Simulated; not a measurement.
The numbers below are computed, except where a source is named.
Q: Orbital eigenvalues (eV) of the hassium ion Hs+, [Rn] 5f14 6d5 7s2, of relativity; Dirac values are averaged over j with weights 2j + 1. Spin-unpolarised spherical Kohn-Sham, PBE, point nucleus unless stated (finite: rms radius 5.9666 fm), a radial shooting solver on a logarithmic mesh with Libxc functionals. A level marked "c x" has the speed of light scaled by that factor and shares open shells by 2j + 1; other Dirac levels either fill j = l - 1/2 first or share by 2j + 1.

| shell | non-rel. |
|---|---|
| 4p | -1678.0 |
| 4d | -1359.2 |
| 4f | -910.53 |
| 5s | -439.56 |
| 5p | -366.85 |
| 5d | -235.52 |
| 6s | -74.118 |
| 5f | -70.983 |
| 6p | -51.567 |
| 6d | -17.659 |
| 7s | -11.535 |
| 7p (empty) | -7.3668 |

Give the values at the level "Dirac, low j first".

A: 
shell       Dirac, low j first  change of magnitude (%)
4p                     -1950.3                   +16.22
4d                     -1345.6                    -1.00
4f                     -834.18                    -8.39
5s                     -646.48                   +47.07
5p                     -435.97                   +18.84
5d                     -225.67                    -4.19
6s                     -113.74                   +53.46
5f                     -51.191                   -27.88
6p                     -60.002                   +16.36
6d                     -13.672                   -22.58
7s                     -15.524                   +34.59
7p (empty)             -7.4556                    +1.21

Of two timed runs behind this, the shorter took 0.21 s of wall time and the longer 0.33 s, on one thread (processor not recorded).
